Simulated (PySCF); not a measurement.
# Two-component Hartree-Fock for Th⁶⁰⁺ (thorium, charge +60)

Start: [Ar] 3d10 4s2. Calculated with PySCF 2.14 in an uncontracted even-tempered set (16 s from 11 bohr⁻², ratio 2.8; 13 p from 14 bohr⁻², ratio 2.8; 8 d from 24 bohr⁻², ratio 2.8; 4 f from 54 bohr⁻², ratio 3): generalised Hartree-Fock with the X2C-1e Hamiltonian and a Gaussian nucleus; one run each with spin-orbit coupling (SO) switched off, then screened by Boettger's factors.

```tsv
spinor shell	electrons	ε, spin-free (eV)	ε, screened SO (eV)	weight of nominal j (screened SO)	rms radius, screened SO (bohr)
1s1/2	2	-114005.4	-113941.4	1.000	0.0158
2s1/2	2	-24230.9	-24211.8	1.000	0.0638
2p1/2	2	-20916.1	-23452.8	1.000	0.0535
2p3/2	4	-20916.1	-20000.8	1.000	0.0628
3s1/2	2	-8639.2	-8634.0	1.000	0.161
3p1/2	2	-7690.5	-8301.6	1.000	0.153
3p3/2	4	-7690.5	-7464.9	1.000	0.169
3d3/2	4	-6859.9	-6963.4	1.000	0.146
3d5/2	6	-6859.9	-6789.7	1.000	0.150
4s1/2	2	-4211.7	-4210.6	1.000	0.329
```

```
   quantity     spin-free   screened SO
E (hartree)  -23392.93343  -23461.79466
        M_J             0             0
       ⟨J²⟩         0.000         0.000
       ⟨L²⟩         0.000         0.152
       ⟨S²⟩         0.000         0.152
```

Breit and QED terms are absent; they matter most for the inner s and p1/2 levels.

Densities and radii are taken from the X2C orbitals without a picture-change correction, which distorts them close to the nucleus.

Without spin-orbit coupling the j labels of p, d and f shells carry no meaning; the spin-free column gives the mean over the occupied spinors of each nl shell.
